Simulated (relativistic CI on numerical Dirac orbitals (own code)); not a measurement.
# What each ingredient does to the levels of Es17+

Base calculation: Dirac-Coulomb-Breit CI, separate exchange-only KLI orbitals for each configuration, model QED (radiative potential, 1s self-energy scaled to tabulated hydrogen-like ionisation energies), unscaled Slater integrals.

Configurations in the expansion (outside the closed core [Xe] 4f14): 5d10.5f2.6s2, 5d10.5f.6s2.6p, 5d10.5f4, 5d10.5f2.6s.6p, 5d10.5f3.6s, 5d10.5f.6s.6p2, 5d10.5f3.6p, 5d10.5f2.6s.6d, 5d10.6s2.6p.6d, 5d10.5f.6s2.5g, 5d10.5f.6s2.6d, 5d9.5f3.6s2, 5d10.6s2.6p.7s, 5d10.5f2.6s.6f, 5d10.6s2.5g.6p, 5d10.5f3.6d, 5d10.5f.6s2.7s, 5d10.5f2.6p.6d, 5d10.5f2.6s.6g, 5d10.5f3.7s, 5d10.5f.6s2.6f, 5d10.5f.6s2.7p, 5d10.5f.6s.6p.6f, 5d10.5f3.5g, 5d10.6s2.6p2, 5d10.6s.6p3, 5d10.6s.6p2.6d, 5d10.5f2.6p2, 5d10.5f.6p3, 5d10.5f.5g.6p2, 5d10.5f.6p2.6d, 5d10.6s2.6d2, 5d10.6s.6p.6d2, 5d10.6s.6d3, 5d10.5f.6s.6p.6d, 5d10.5f.6p.6d2, 5d10.6s.5g.6p.6d, 5d10.5f2.6d2, 5d10.5f.5g.6d2, 5d10.5f.6d3, 5d10.6s2.5g2, 5d10.6s.5g2.6p, 5d10.6s.5g2.6d, 5d10.6s2.6p.6f, 5d10.6s.6p2.6f, 5d10.6s.6p.6d.6f, 5d10.6s2.6f2, 5d10.6s.6p.6f2, 5d10.6s.6d.6f2, 5d10.5f.6s.6p.7s, 5d10.6s.6p2.7s, 5d10.5f.6p2.7s, 5d10.5f.6p.6d.7s, 5d10.6s.5g.6p.7s, 5d10.6s.6p.6d.7s, 5d10.5f.6s.5g.6p, 5d10.6s.5g.6p2, 5d10.5f.5g.6p.6d. Double excitations out of closed p, d and f shells are left out; levels of such configurations are missing from the list, as are those of other unlisted configurations, and high levels can miss mixing partners. Some configurations lack a partner that the ground configuration has and come out too high, among them 5d9.5f3.6s2, 5d10.5f.6s2.6f, 5d10.5f.6s2.7p, 5d10.5f.6s2.7s, 5d10.5f2.6s.6f.

Variants: (1) QED terms removed; (2) only the first 3 configurations. Shifts of the energy above 5d10.5f2.6s2 3H_4, in cm⁻¹, for the lowest level and the first level of each name with at least 55 % of one term (blank where a level changes its place among those of its configuration and J or its character, or is not in the variant):

```csv
Level,Base,Δ(1),Δ(2)
5d10.5f2.6s2 3H_4,0.0,0.0,0.0
5d10.5f2.6s2 3F_2,8153.7,-72.8,+188.2
5d10.5f2.6s2 3H_5,20338.0,-78.3,-112.3
5d10.5f2.6s2 3F_3,27380.7,-247.2,-99.3
5d10.5f2.6s2 3H_6,35881.4,-121.8,-96.2
5d10.5f2.6s2 3P_0,36247.3,-233.7,+7307.1
5d10.5f2.6s2 3F_4,48542.4,-205.7,+108.9
5d10.5f2.6s2 3P_1,52019.1,-77.1,+2156.1
5d10.5f2.6s2 1I_6,57813.8,-117.5,+248.8
5d10.5f2.6s2 1S_0,109209.6,-252.7,+880.0
5d10.5f3.6s 5I°_4,197311.6,+2837.8,
5d10.5f3.6s 5I°_5,205467.0,+2878.4,
5d10.5f3.6s 5I°_6,218028.1,+2832.5,
5d10.5f3.6s 5I°_7,228916.5,+2800.4,
```

At this charge transitions that keep the count of f electrons are usually good to a few per cent. Terms inside the open d or f shell come out 10 to 20 % too wide with unscaled integrals. Levels that differ in their count of f electrons can be misplaced by several ten thousand cm⁻¹, since the correlation energy of f electrons is missing or only estimated; rates across such gaps can be off by orders of magnitude.

Ionisation energy from one configuration of each of the two ions, the ground ones as tabulated or assumed: base 329.93 eV; QED terms removed 329.863 eV. The NIST ASD value (theoretical) is 342 ± 17 eV.

LS names give the leading component of a level, which can be under half, so a name can repeat, a term be missing and a line seem to break the LS rules.

Cost: 3 timed runs behind this needed 0.37 to 19 s of wall time each, on one thread of Arm Neoverse V1. The hosts were shared, so the times are rough.
